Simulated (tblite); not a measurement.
Species: C4H5BF2.
Cartesian coordinates in Å at the GFN2-xTB level; atoms count from 1:
```xyz
12
C4H5BF2 angstrom
C     -2.3466   -0.5725    0.5515
C     -1.3912    0.0959   -0.0912
C      0.0141   -0.1346    0.1254
C      0.9977    0.5312   -0.5084
B      2.4939    0.2663   -0.2636
F      3.4563    0.9114   -0.9008
F      2.9367   -0.6296    0.6043
H     -3.3918   -0.3853    0.3752
H     -2.1096   -1.3322    1.2784
H     -1.6484    0.8559   -0.8173
H      0.2727   -0.8972    0.8491
H      0.7175    1.2901   -1.2288
```

Level: GFN2-xTB in tblite, geometry and Hessian alike; calculated harmonic values, unscaled, isolated species. Errors from tens to a few hundred cm⁻¹ against measured bands are possible. One conformer, not necessarily the lowest.

Harmonic wavenumbers (cm⁻¹): 67.2, 100.4, 142.6, 174.4, 273.7, 332.7, 488.3, 496.1, 505.0, 625.5, 807.9, 820.8, 899.2, 946.9, 986.7, 1040.6, 1141.1, 1215.3, 1255.0, 1269.6, 1291.3, 1307.8, 1403.5, 1614.5, 1651.2, 3051.8, 3059.3, 3070.1, 3102.4, 3135.2.

A = 8557, B = 1068, C = 949.6 MHz; mass 102.045 u (most abundant isotopes); point group Cs, symmetry number 1.

Problem. Zero-point energy?

Solution. ½Σν̃ = 18138 cm⁻¹ = 216.98 kJ/mol.

Problem. What is S at 500 K and 1 bar for an ideal gas of classical rigid rotors and harmonic oscillators?

Solution. Translation 177.29, rotation 123.63, vibration 134.90: S = 435.8 J/(mol K).

Problem. And Cp and H(500 K) − H(0)?

Solution. Cp = 163.23 J/(mol K), of which vibrations give 129.97 (their classical limit is 30 R = 249.4); H(500 K) − H(0) = 51.23 kJ/mol without the zero-point energy, 34.61 from vibrations.

Problem. How do the functions run with temperature in this model?

Solution. 
```csv
T (K),S (J/(mol K)),Cp (J/(mol K)),H − H(0) (kJ/mol),G − H(0) (kJ/mol),ln q(vib)
50,231.3,47.8,1.91,-9.65,0.24
100,269.8,64.3,4.74,-22.24,1.00
298.15,363.8,116.9,22.70,-85.76,4.47
373.15,392.1,135.9,32.19,-114.11,5.76
750,509.6,199.8,97.01,-285.16,11.92
1000,570.4,222.7,150.03,-420.38,15.60
```

q(vib) and H(0) count from the zero-point level.

Problem. What must be added to the electronic energy to get the Gibbs energy at 500 K and 1 bar?

Solution. ZPE + [H(500 K) − H(0)] − T·S = 216.98 + 51.23 − 217.91 = 50.30 kJ/mol.

Problem. Which modes carry the vibrational entropy at 500 K?

Solution. 67.2 cm⁻¹: 21.99; 100.4 cm⁻¹: 18.67; 142.6 cm⁻¹: 15.78; 174.4 cm⁻¹: 14.13; 273.7 cm⁻¹: 10.51; 332.7 cm⁻¹: 8.99 J/(mol K); the other 24 give 44.84 together.

Hindered rotation and anharmonicity are outside this model. Other conformers, if any are populated, would add a mixing term that is left out.

Run time: the GFN2-xTB harmonic vibrations run behind this (12 atoms in its input) needed 0.41 s of wall time on one thread of Arm Neoverse N1. The host was shared with other jobs, which can slow a run.
